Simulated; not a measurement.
Neutral roentgenium, 111 electrons, occupied as [Rn] 5f14 6d9 7s1 7p1 (a chosen configuration; the ground configuration is not known).

Calculated with a radial shooting solver on a logarithmic mesh with Libxc functionals: scalar-relativistic Kohn-Sham, SCAN, spin-polarised, spherical densities, finite nucleus; open shells are filled with parallel spins first (spin-orbit coupling, left out, can overturn this in heavy ions); meta-GGA in the generalised Kohn-Sham scheme; Fermi nuclear charge, rms radius 6.05 fm (estimated from 0.836 A^(1/3) + 0.57 fm).

Energy parts (hartree):
part                        energy
total                  -45787.8140
kinetic                 60120.8078
electron-nucleus      -121595.1145
Hartree                 16358.1952
exchange-correlation     -671.7025

Orbitals (lengths in bohr, moments of r in powers of bohr; r(max) is where P^2 peaks; r(90%) holds 90 % of the orbital's charge):
\begin{tabular}{lrrrrrr}
orbital & occ. & eigenvalue (hartree) & r(90%) & r(max) & <r^2> & <r^4> \\ \hline
1s up & 1 & -6896.512 & 0.0190 & 0.005400 & 0.0001452 & 6.598e-08 \\
1s down & 1 & -6896.511 & 0.0190 & 0.005400 & 0.0001452 & 6.598e-08 \\
2s up & 1 & -1399.211 & 0.0663 & 0.03490 & 0.002112 & 8.070e-06 \\
2s down & 1 & -1399.209 & 0.0663 & 0.03490 & 0.002112 & 8.070e-06 \\
2p up & 3 & -1058.066 & 0.0692 & 0.03223 & 0.002180 & 9.645e-06 \\
2p down & 3 & -1058.064 & 0.0692 & 0.03223 & 0.002180 & 9.645e-06 \\
3s up & 1 & -374.6054 & 0.161 & 0.1009 & 0.01373 & 0.0002868 \\
3s down & 1 & -374.6046 & 0.161 & 0.1009 & 0.01373 & 0.0002868 \\
3p up & 3 & -283.2756 & 0.178 & 0.1091 & 0.01638 & 0.0004211 \\
3p down & 3 & -283.2748 & 0.178 & 0.1091 & 0.01638 & 0.0004211 \\
3d up & 5 & -226.5571 & 0.169 & 0.09054 & 0.01401 & 0.0003402 \\
3d down & 5 & -226.5558 & 0.169 & 0.09054 & 0.01401 & 0.0003402 \\
4s up & 1 & -106.6559 & 0.333 & 0.2238 & 0.06140 & 0.005366 \\
4s down & 1 & -106.6541 & 0.333 & 0.2238 & 0.06140 & 0.005366 \\
4p up & 3 & -77.05626 & 0.376 & 0.2495 & 0.07728 & 0.008626 \\
4p down & 3 & -77.05483 & 0.376 & 0.2495 & 0.07728 & 0.008626 \\
4d up & 5 & -55.37475 & 0.397 & 0.2524 & 0.08351 & 0.01054 \\
4d down & 5 & -55.37280 & 0.397 & 0.2524 & 0.08351 & 0.01054 \\
4f up & 7 & -35.13631 & 0.390 & 0.2133 & 0.07584 & 0.009685 \\
4f down & 7 & -35.13414 & 0.390 & 0.2133 & 0.07584 & 0.009685 \\
5s up & 1 & -27.32198 & 0.649 & 0.4471 & 0.2388 & 0.07886 \\
5s down & 1 & -27.31949 & 0.649 & 0.4471 & 0.2388 & 0.07889 \\
5p up & 3 & -17.55431 & 0.753 & 0.5112 & 0.3180 & 0.1419 \\
5p down & 3 & -17.55329 & 0.753 & 0.5113 & 0.3180 & 0.1419 \\
5d up & 5 & -9.68337 & 0.866 & 0.5618 & 0.4095 & 0.2454 \\
5d down & 5 & -9.68135 & 0.866 & 0.5618 & 0.4093 & 0.2452 \\
5f up & 7 & -2.48527 & 1.10 & 0.6243 & 0.6202 & 0.6530 \\
5f down & 7 & -2.47874 & 1.10 & 0.6242 & 0.6185 & 0.6487 \\
6s up & 1 & -4.74599 & 1.34 & 0.8939 & 1.015 & 1.447 \\
6s down & 1 & -4.73456 & 1.34 & 0.8937 & 1.014 & 1.447 \\
6p up & 3 & -2.21296 & 1.71 & 1.086 & 1.612 & 3.796 \\
6p down & 3 & -2.19655 & 1.71 & 1.085 & 1.612 & 3.802 \\
6d up & 5 & -0.37159 & 2.75 & 1.433 & 3.796 & 26.43 \\
6d down & 4 & -0.33924 & 2.68 & 1.425 & 3.628 & 23.47 \\
7s up & 1 & -0.41700 & 3.70 & 2.134 & 7.192 & 81.42 \\
7p up & 1 & -0.09511 & 6.10 & 3.195 & 18.58 & 602.0 \\
\end{tabular}

The highest occupied level is 7p up at -2.588 eV. The density falls to 0.001 e/bohr^3 at r = 4.69 bohr. The electron density at the nucleus is 3.695e+07 e/bohr^3 (large components only). The spin density at the nucleus is 1507 e/bohr^3 (1s 4, 2s 2, 3s 4, 4s 7, 5s 11, 6s -28, 7s 1507). Summed over all electrons, <r^2> = 88.88 bohr^2, which gives a Langevin (diamagnetic) susceptibility term of -70.4 x 10^-6 cm^3/mol.

Empty levels of this run are not shown, since the potential may be unsettled where no density lies.

Run time: the run behind this took 0.33 s of wall time on one thread (processor not recorded).
